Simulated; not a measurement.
Yb III, 68 electrons, occupied as [Xe] 4f14. All-electron calculation, scalar-relativistic Kohn-Sham, PBE, spin-unpolarised, spherical densities, finite nucleus; Fermi nuclear charge, rms radius 5.3108 fm. Program: a radial shooting solver on a logarithmic mesh with Libxc functionals.

Local quantities along the radius. ELF = 1/(1 + alpha^2) is the electron localisation function; alpha = (tau - tau_W)/tau_unif compares the Pauli kinetic energy density with that of the uniform gas; s = |grad rho|/(2 (3 pi^2)^(1/3) rho^(4/3)) is the reduced gradient; -r V(r) is the screened charge that the Kohn-Sham potential presents (atomic units); 4 pi r^2 rho is in e/bohr. tau is taken from the large components.

r (bohr)	ELF	alpha	s	-r V(r)	4 pi r^2 rho
0.001531	0.999	0.02565	0.7137	69.40	11.63
0.002074	0.999	0.02852	0.6425	69.17	18.16
0.002811	0.999	0.03332	0.5968	68.85	27.61
0.00381	0.998	0.04149	0.5732	68.43	40.44
0.005164	0.997	0.05600	0.5704	67.86	56.38
0.006998	0.993	0.08379	0.5885	67.11	73.56
0.009485	0.980	0.1425	0.6283	66.13	88.03
0.01285	0.927	0.2801	0.6852	64.86	94.72
0.01742	0.726	0.6141	0.7257	63.24	91.41
0.02361	0.405	1.211	0.6431	61.19	84.51
0.032	0.350	1.364	0.3968	58.64	88.59
0.04337	0.587	0.8380	0.2802	55.59	109.8
0.05877	0.743	0.5881	0.3667	51.90	126.8
0.07965	0.589	0.8349	0.4849	47.54	114.2
0.1071	0.343	1.385	0.3660	42.70	96.67
0.1451	0.565	0.8766	0.2158	37.32	109.1
0.1967	0.727	0.6133	0.3959	31.59	107.0
0.2666	0.360	1.334	0.5448	25.69	65.66
0.3613	0.390	1.250	0.1689	19.93	57.31
0.4896	0.711	0.6369	0.2962	14.54	64.44
0.6636	0.556	0.8939	0.5336	10.05	40.98
0.8994	0.341	1.391	0.5544	6.834	20.53
1.219	0.509	0.9821	0.5534	4.782	12.64
1.652	0.546	0.9111	0.8976	3.529	6.197
2.239	0.241	1.776	1.726	2.818	1.735
3.034	0.021	6.892	3.813	2.528	0.2574
4.112	0.000	47.27	9.813	2.313	0.02010
5.573	0.000	394.4	29.74	2.128	0.0008704

On this mesh the ELF has minima near r = 0.027, 0.11, 0.31, 0.90 bohr, which separate the shells, and maxima near 0.059 (0.74), 0.20 (0.73), 0.49 (0.71), 1.4 (0.57).

Timing: the calculation behind this took 0.24 s of wall time on one thread (processor not recorded).
